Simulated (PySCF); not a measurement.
Isomers of C2H10FNSi2, mass 123.034 u with the commonest isotopes. Level of theory: CAM-B3LYP/def2-SVPD in PySCF (dipole) on a GFN2-xTB geometry, gas phase. One conformer each, none proved a minimum here; rigid rotors.

Question: Order these by dipole moment, largest first.
A. `[NH2:1][CH2:2][CH2:3][SiH2:4][SiH2:5][F:6]` with H–N1–C2–C3 174° and -66°, N1–C2–C3–Si4 -57°, C2–C3–Si4–Si5 34°, C3–Si4–Si5–F6 174°
B. `[CH3:1][SiH2:2][CH2:3][Si@H:4]([NH2:5])[F:6]` with C1–Si2–C3–Si4 65°, Si2–C3–Si4–N5 61°, C3–Si4–N5–H 54° and -165°
C. `[CH3:1][CH2:2][N:3]([SiH3:4])[SiH2:5][F:6]` with C1–C2–N3–Si4 -81°, C2–N3–Si5–F6 166°
D. `[NH2:1][SiH2:2][C@@H:3]([F:4])[CH2:5][SiH3:6]` with H–N1–Si2–C3 178° and -43°, N1–Si2–C3–F4 59°, Si2–C3–C5–Si6 -177°

Answer: A (5.14 D), C (2.32 D), B (1.99 D), D (1.55 D).

Question: Order these by out-of-plane moment Σ m c² = (Ia + Ib − Ic)/2, smallest first.
A. `[CH3:1][C@@H:2]([SiH3:3])[NH:4][SiH2:5][F:6]` with C1–C2–N4–Si5 128°, C2–N4–Si5–F6 -177°
B. `[CH3:1][CH2:2][N:3]([SiH3:4])[SiH2:5][F:6]` with C1–C2–N3–Si4 -81°, C2–N3–Si5–F6 166°
C. `[NH2:1][SiH2:2][C@@H:3]([F:4])[CH2:5][SiH3:6]` with H–N1–Si2–C3 178° and -43°, N1–Si2–C3–F4 59°, Si2–C3–C5–Si6 -177°
D. `[CH3:1][N:2]([SiH3:3])[Si@H:4]([CH3:5])[F:6]` with C1–N2–Si4–C5 177°
E. `[CH3:1][SiH2:2][CH2:3][Si@H:4]([NH2:5])[F:6]` with C1–Si2–C3–Si4 65°, Si2–C3–Si4–N5 61°, C3–Si4–N5–H 54° and -165°
F. `[CH3:1][NH:2][Si@@:3]([CH3:4])([F:5])[SiH3:6]` with C1–N2–Si3–C4 -38°
G. `[NH2:1][CH2:2][CH2:3][SiH2:4][SiH2:5][F:6]` with H–N1–C2–C3 174° and -66°, N1–C2–C3–Si4 -57°, C2–C3–Si4–Si5 34°, C3–Si4–Si5–F6 174°
H. `[CH3:1][N:2]([CH3:3])[Si@H:4]([F:5])[SiH3:6]` with C1–N2–Si4–F5 164°

Answer: G (14.10 u·Å²), C (17.46 u·Å²), H (19.26 u·Å²), B (22.68 u·Å²), A (29.85 u·Å²), D (31.51 u·Å²), E (50.30 u·Å²), F (71.34 u·Å²).

Question: Order these by rotational constant A, largest first.
A. `[NH2:1][SiH2:2][C@@H:3]([F:4])[CH2:5][SiH3:6]` with H–N1–Si2–C3 178° and -43°, N1–Si2–C3–F4 59°, Si2–C3–C5–Si6 -177°
B. `[NH2:1][CH2:2][CH2:3][SiH2:4][SiH2:5][F:6]` with H–N1–C2–C3 174° and -66°, N1–C2–C3–Si4 -57°, C2–C3–Si4–Si5 34°, C3–Si4–Si5–F6 174°
C. `[CH3:1][N:2]([CH3:3])[Si@H:4]([F:5])[SiH3:6]` with C1–N2–Si4–F5 164°
D. `[CH3:1][SiH2:2][CH2:3][Si@H:4]([NH2:5])[F:6]` with C1–Si2–C3–Si4 65°, Si2–C3–Si4–N5 61°, C3–Si4–N5–H 54° and -165°
E. `[CH3:1][C@@H:2]([SiH3:3])[NH:4][SiH2:5][F:6]` with C1–C2–N4–Si5 128°, C2–N4–Si5–F6 -177°
F. `[CH3:1][NH:2][Si@@:3]([CH3:4])([F:5])[SiH3:6]` with C1–N2–Si3–C4 -38°

Answer: A (5767 MHz), E (4023 MHz), B (3528 MHz), D (3231 MHz), C (3004 MHz), F (2767 MHz).

```
                 SMILES  point group  Ia (u·Å²)  Ib (u·Å²)  Ic (u·Å²)      κ  μa (D)  μb (D)  μc (D)
     C[SiH2]C[Si@H](N)F           C1     156.43     365.02     420.84  -0.82    0.82    1.80    0.21
   CN[Si@@](C)(F)[SiH3]           C1     182.65     349.54     389.51  -0.80    0.98    1.23    1.20
     CCN([SiH3])[SiH2]F           C1     179.45     292.51     426.61  -0.33    2.08    1.01    0.04
       NCC[SiH2][SiH2]F           C1     143.23     349.06     464.10  -0.71    4.81    1.78    0.37
C[C@@H]([SiH3])N[SiH2]F           C1     125.63     482.57     548.51  -0.92    1.89    0.40    0.76
N[SiH2][C@@H](F)C[SiH3]           C1      87.63     521.87     574.57  -0.96    1.18    1.00    0.08
   CN(C)[Si@H](F)[SiH3]           C1     168.22     310.83     440.54  -0.48    0.72    1.88    0.53
   CN([SiH3])[Si@H](C)F           C1     169.47     302.31     408.76  -0.50    0.97    0.79    0.95
```

Cost: 8 timed runs behind this (TDDFT CAM-B3LYP/def2-SVPD; inputs of 16 atoms) took 41 to 79 s of wall time each (median 56 s), on one thread of Arm Neoverse N1 or Arm Neoverse V1. The hosts were shared with other jobs, which can slow a run.
